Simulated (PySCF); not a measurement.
Electric field gradients and quadrupole coupling constants

Zr(C5H4B(OH)2)Cl3, C5H6BCl3O2Zr (singlet state).
Z-matrix (Å and degrees, PBE0-D3(BJ)/def2-SVP geometry), rows numbered from 1:
```
Zr
C   1  2.4673
B   2  1.5651  1  114.43
O   3  1.3604  2  116.83  1    75.84
O   3  1.3585  2  117.17  1  -104.07
C   2  1.4265  1   74.04  3  -122.89
C   6  1.4103  1   74.50  2   116.01
C   7  1.4208  1   73.01  6   115.47
C   8  1.4132  1   72.63  7   115.17
H   4  0.9612  3  116.32  2  -178.42
H   5  0.9613  3  115.83  2   174.16
H   6  1.0900  1  117.52  2  -120.59
H   7  1.0891  1  118.83  6  -122.56
H   8  1.0904  1  118.46  7  -122.45
H   9  1.0891  1  117.21  2   121.26
Cl  1  2.3554  2  106.95  6   164.56
Cl  1  2.3564  2  139.09  6    23.60
Cl  1  2.3595  2   89.27  6   -89.07
```

Field gradients from the PBE0/pcSseg-1 (def2-TZVP on Zr) density (PySCF, non-relativistic but for the core potentials past Kr), principal values in atomic units, ordered |Vxx| ≤ |Vyy| ≤ |Vzz|:

| atom | Vxx | Vyy | Vzz |
| --- | --- | --- | --- |
| B3 | -0.1084 | -0.2242 | 0.3326 |
| O4 | -0.5741 | -0.8574 | 1.4314 |
| O5 | -0.5602 | -0.8730 | 1.4332 |
| Cl16 | -0.1564 | -0.5005 | 0.6569 |
| Cl17 | -0.1410 | -0.5112 | 0.6522 |
| Cl18 | -0.1275 | -0.5234 | 0.6509 |

Find the asymmetry η = (Vxx − Vyy)/Vzz and the couplings χ = eQV/h (234.96 MHz × Q in barn × V in au), with Q(11B) = 0.04059 b, Q(17O) = −0.0256 b, Q(35Cl) = −0.0817 b.

```csv
atom,environment,nucleus,η,χzz (MHz),χxx (MHz),χyy (MHz)
B3,boron bonded to C and 2 O,11B,0.35,3.172,-1.033,-2.139
O4,oxygen bonded to B and H,17O,0.20,-8.61,3.45,5.16
O5,oxygen bonded to B and H,17O,0.22,-8.62,3.37,5.25
Cl16,chlorine bonded to Zr,35Cl,0.52,-12.61,3.00,9.61
Cl17,chlorine bonded to Zr,35Cl,0.57,-12.52,2.71,9.81
Cl18,chlorine bonded to Zr,35Cl,0.61,-12.49,2.45,10.05
```

What is Vzz at Cl17 in SI units (1 au = 9.71736 × 10²¹ V/m²)?

0.6522 au = 6.338 × 10²¹ V/m².

And the gradient at the other heavy atoms, for which no coupling is worked out here?

```json
{"atom": "C2", "environment": "carbon bonded to B, 2 C and Zr", "Vzz (au)": "0.301", "η": "0.71"}
{"atom": "C6", "environment": "carbon bonded to 2 C, Zr and H", "Vzz (au)": "0.298", "η": "0.19"}
{"atom": "C7", "environment": "carbon bonded to 2 C, Zr and H", "Vzz (au)": "0.296", "η": "0.19"}
{"atom": "C8", "environment": "carbon bonded to 2 C, Zr and H", "Vzz (au)": "0.267", "η": "0.16"}
{"atom": "C9", "environment": "carbon bonded to 2 C, Zr and H", "Vzz (au)": "0.307", "η": "0.22"}
```

What couplings would deuterons (Q(2H) = 0.00286 b) have in place of the hydrogens, at this geometry?

```json
{"atom": "H10", "bonded to": "O4", "bond length (Å)": "0.961", "Vzz (au)": "0.4766", "η": "0.07", "χzz (kHz)": "320"}
{"atom": "H11", "bonded to": "O5", "bond length (Å)": "0.961", "Vzz (au)": "0.4761", "η": "0.07", "χzz (kHz)": "320"}
{"atom": "H12", "bonded to": "C6", "bond length (Å)": "1.090", "Vzz (au)": "0.3071", "η": "0.04", "χzz (kHz)": "206"}
{"atom": "H13", "bonded to": "C7", "bond length (Å)": "1.089", "Vzz (au)": "0.3092", "η": "0.05", "χzz (kHz)": "208"}
{"atom": "H14", "bonded to": "C8", "bond length (Å)": "1.090", "Vzz (au)": "0.3084", "η": "0.05", "χzz (kHz)": "207"}
{"atom": "H15", "bonded to": "C9", "bond length (Å)": "1.089", "Vzz (au)": "0.3078", "η": "0.04", "χzz (kHz)": "207"}
```

Geometry: PBE0-D3(BJ)/def2-SVP; no solvent, vibrations or thermal averaging. Atoms past krypton carry effective core potentials; spin–orbit coupling is left out. These gradients aren't converged with respect to the basis.

Cost: the PBE0/pcSseg-1 Zr:def2-TZVP NMR shielding run behind this (18 atoms in its input) took 1.9 min of wall time on one thread of Arm Neoverse V1, with a peak memory of 1.6 GiB. The host was shared with other jobs.
